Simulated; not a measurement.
Values are calculated unless marked as measured or tabulated.
All-electron atom: Sr in [Kr] 5s2.

Level of theory: scalar-relativistic Kohn-Sham, PBE, spin-unpolarised, spherical densities, finite nucleus; Fermi nuclear charge, rms radius 4.224 fm (a radial shooting solver on a logarithmic mesh with Libxc functionals).

Energy parts (hartree):
part                       energy
total                 -3179.46127
kinetic                3260.41762
electron-nucleus      -7657.02958
Hartree                1322.06995
exchange-correlation   -104.91926

Orbitals (lengths in bohr, moments of r in powers of bohr; r(max) is where P^2 peaks):
orbital  occ.  eigenvalue (hartree)     <r^2>       <r^4>   <1/r>   r(max)
1s          2             -585.6759  0.002067  0.00001103   38.99  0.02553
2s          2             -79.30467   0.03507    0.002122   8.703   0.1451
2p          6             -70.46662   0.02766    0.001528   8.497   0.1160
3s          2             -12.26595    0.2779      0.1212   2.917   0.4358
3p          6              -9.41349    0.2901      0.1400   2.762   0.4308
3d         10              -4.70449    0.3028      0.1873   2.507   0.3767
4s          2              -1.50304     2.094       6.795  0.9896    1.191
4p          6              -0.83871     2.834       13.31  0.8474    1.327
5s          2              -0.12959     21.40       731.4  0.2924    3.700
5p          0              -0.04720     40.45        2761  0.2122    4.852
4d          0              -0.04709     16.31       665.0  0.4015    2.116

The highest occupied level is 5s at -3.526 eV. The electron density at the nucleus is 6.198e+04 e/bohr^3 (large components only). Summed over all electrons, <r^2> = 69.56 bohr^2, which gives a Langevin (diamagnetic) susceptibility term of -55.1 x 10^-6 cm^3/mol.

Time and hardware: the calculation behind this took 5.7 s of wall time on one thread (processor not recorded).
